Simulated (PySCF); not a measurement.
What does the PBE0-D3(BJ)/def2-SVP structure of `C[c-]12->[Os+]345([GeH3])(<-[C-]#[O+])(<-[C-]#[O+])<-[cH]([cH]->3[cH]->41)[cH]->52` (Os(C5H4Me)(CO)2(GeH3)) look like in three dimensions? (Singlet state.)

```
atom  x, y, z in Å
Os1   -0.4844    0.0217   -0.5009
C2     1.0266    0.8918    0.9894
C3     2.1146    1.8616    0.6656
C4    -0.2876    1.2088    1.4381
C5    -0.9818   -0.0145    1.7285
C6    -0.0911   -1.0899    1.4589
C7     1.1413   -0.5429    0.9933
H8     2.7736    1.4761   -0.1244
H9     2.7341    2.0500    1.5573
H10    1.7021    2.8221    0.3289
H11   -0.6856    2.2149    1.5616
H12   -1.9968   -0.1027    2.1108
H13   -0.3125   -2.1490    1.5842
H14    2.0303   -1.1092    0.7212
C15    0.4575    0.2804   -2.0979
O16    1.0871    0.4563   -3.0461
C17   -2.0247    0.7548   -1.2823
O18   -2.9749    1.2272   -1.7283
Ge19  -1.2226   -2.1768   -1.4341
H20   -2.3067   -2.8249   -0.5335
H21   -0.0474   -3.1874   -1.4864
H22   -1.8153   -2.1135   -2.8609
```

Orientation and origin are arbitrary. Atoms count from 1 in this order. Os1 (osmium bonded to 7 C and Ge) has angles from 36.2° to 162.8°. The C–C distances run from 1.422 Å (C5–C6) to 1.493 Å (C2–C3), a spread of 0.071 Å. The C–Os distances run from 1.872 Å (Os1–C15) to 2.294 Å (Os1–C2), a spread of 0.422 Å. Ge19 (germanium bonded to Os and 3 H) is distorted tetrahedral (angles from 106.1° to 114.9°).

Bonds between heavy atoms (Å): Os1–C2 2.294, Os1–C4 2.282, Os1–C5 2.284, Os1–C6 2.287, Os1–C7 2.279, Os1–C15 1.872, Os1–C17 1.876, Os1–Ge19 2.500, C2–C3 1.493, C2–C4 1.424, C2–C7 1.439, C4–C5 1.436, C5–C6 1.422, C6–C7 1.426, C15–O16 1.152, C17–O18 1.151.

The calculation used PBE0-D3(BJ)/def2-SVP geometry optimisation, gas phase, def2 core potentials past Kr in PySCF 2.14.0.

Point group: C1 (no symmetry element, even within 0.4 Å). Whether it is a minimum is left open (no frequencies). Torsions: Os1–C2–C4–Os1 0°, Os1–C2–C7–Os1 0°, Os1–C4–C5–Os1 0°, Os1–C5–C6–Os1 0°, Os1–C6–C7–Os1 0°.

Time and hardware: the PBE0-D3(BJ)/def2-SVP geometry optimisation behind this (22 atoms in its input) took 13 min of wall time on 2 threads of Intel Xeon 6975P-C, with a peak memory of 2 GiB. The host was shared with other jobs.
